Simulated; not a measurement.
Lr2+, configuration [Rn] 5f14 7s1.

Calculated with a radial shooting solver on a logarithmic mesh with Libxc functionals: scalar-relativistic Kohn-Sham, PBE, spin-polarised, spherical densities, finite nucleus; open shells are filled with parallel spins first (spin-orbit coupling, left out, can overturn this in heavy ions); Fermi nuclear charge, rms radius 5.95 fm (estimated from 0.836 A^(1/3) + 0.57 fm).

Energy parts (Ry):
total: -74982.6034
kinetic: 93207.1386
electron-nucleus: -194339.9144
Hartree: 27313.3470
exchange-correlation: -1163.1746

Orbitals (lengths in bohr, moments of r in powers of bohr; <r^-3> diverges for s and p1/2):
| orbital | occ. | eigenvalue (Ry) | <r^-3> |
|---|---|---|---|
| 1s up | 1 | -11301.47 | - |
| 1s down | 1 | -11301.47 | - |
| 2s up | 1 | -2212.324 | - |
| 2s down | 1 | -2212.324 | - |
| 2p up | 3 | -1752.682 | 78120 |
| 2p down | 3 | -1752.682 | 78120 |
| 3s up | 1 | -578.8456 | - |
| 3s down | 1 | -578.8454 | - |
| 3p up | 3 | -454.3904 | 19830 |
| 3p down | 3 | -454.3902 | 19830 |
| 3d up | 5 | -364.8455 | 1956 |
| 3d down | 5 | -364.8453 | 1956 |
| 4s up | 1 | -157.6174 | - |
| 4s down | 1 | -157.6169 | - |
| 4p up | 3 | -117.1689 | 5529 |
| 4p down | 3 | -117.1683 | 5529 |
| 4d up | 5 | -83.03553 | 507.7 |
| 4d down | 5 | -83.03483 | 507.7 |
| 4f up | 7 | -49.19219 | 117.9 |
| 4f down | 7 | -49.19162 | 117.9 |
| 5s up | 1 | -37.77449 | - |
| 5s down | 1 | -37.77406 | - |
| 5p up | 3 | -24.68725 | 1463 |
| 5p down | 3 | -24.68682 | 1463 |
| 5d up | 5 | -12.83160 | 113.7 |
| 5d down | 5 | -12.83059 | 113.8 |
| 5f up | 7 | -2.07863 | 14.75 |
| 5f down | 7 | -2.07388 | 14.80 |
| 6s up | 1 | -6.40863 | - |
| 6s down | 1 | -6.40344 | - |
| 6p up | 3 | -3.40213 | 218.5 |
| 6p down | 3 | -3.38650 | 220.7 |
| 7s up | 1 | -1.36859 | - |
| 7s down | 0 | -1.29819 | - |

The highest occupied level is 7s up at -18.621 eV. The spin density at the nucleus is 588.7 e/bohr^3 (1s 1.8, 2s 0.5, 3s 0.3, 4s -0.2, 5s 0.7, 6s -6.9, 7s 592.3). The electron density at the nucleus is 1.782e+07 e/bohr^3 (large components only). Summed over all electrons, <r^2> = 56.85 bohr^2, which gives a Langevin (diamagnetic) susceptibility term of -45 x 10^-6 cm^3/mol. The density falls to 0.001 e/bohr^3 at r = 4.01 bohr.

Cost: the run behind this took 0.32 s of wall time on one thread (processor not recorded).
